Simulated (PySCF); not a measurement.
Geometries of 4 isomers of CH5NOSi, from PBE0-D3(BJ)/def2-SVP geometry optimisation, gas phase in PySCF 2.14.0. One conformer each, no zero-point energy, no frequencies.

Problem. Which isomer lies lowest at this level?
A.
```xyz
9
angstrom
N     -1.322   -0.518   -0.551
Si    -0.060    0.547   -0.037
C      1.499   -0.465    0.485
O      2.376    0.022    1.155
H     -1.900   -0.253   -1.339
H     -1.859   -1.053    0.122
H     -0.376    1.457    1.110
H      0.325    1.368   -1.224
H      1.593   -1.528    0.113
```
B.
```xyz
9
angstrom
N     -1.443   -0.373   -0.446
C     -0.567    0.054    0.497
O     -0.897    0.343    1.631
Si     1.300    0.211    0.031
H     -1.152   -0.603   -1.385
H     -2.423   -0.457   -0.197
H      1.563   -0.129   -1.406
H      2.063   -0.722    0.907
H      1.714    1.618    0.292
```
C.
```xyz
9
angstrom
C      1.777    0.356    0.275
N      0.809    0.027   -0.463
Si    -0.810   -0.351    0.088
O     -1.892    0.642   -0.681
H      2.767    0.588   -0.163
H      1.726    0.440    1.384
H     -1.004   -0.106    1.548
H     -1.031   -1.789   -0.244
H     -1.842    0.659   -1.642
```
D.
```xyz
9
angstrom
O      1.416   -1.321    0.411
C      1.481   -0.142    0.144
N      0.380    0.614   -0.117
Si    -1.218   -0.160   -0.064
H      2.448    0.412    0.092
H      0.519    1.594   -0.332
H     -1.511   -0.689    1.295
H     -2.166    0.944   -0.395
H     -1.321   -1.239   -1.083
```

Solution. D. That is `O=CN[SiH3]`, 3.5 kcal/mol below the next.

```csv
SMILES,atoms numbered as above,E (Eh),relative (kcal/mol),relative (kJ/mol),dipole (D)
O=CN[SiH3],[O:1]=[CH:2][NH:3][SiH3:4],-460.07832,0.0,0.0,3.37
C=N[SiH2]O,[CH2:1]=[N:2][SiH2:3][OH:4],-460.07278,3.5,14.5,1.13
NC(=O)[SiH3],[NH2:1][C:2](=[O:3])[SiH3:4],-460.05527,14.5,60.5,3.50
N[SiH2]C=O,[NH2:1][SiH2:2][CH:3]=[O:4],-460.04272,22.3,93.5,3.54
```

As drawn, the lowest has a C(=O)–N unit, which the highest lacks; the highest has an Si–C bond, which the lowest lacks.

Cost: 4 timed runs behind this (PBE0-D3(BJ)/def2-SVP geometry optimisation; inputs of 9 atoms) needed 13 to 35 s of wall time each, on one thread of Arm Neoverse V1 or Intel Xeon Platinum 8488C (where recorded). Some hosts were shared, so the times are rough.
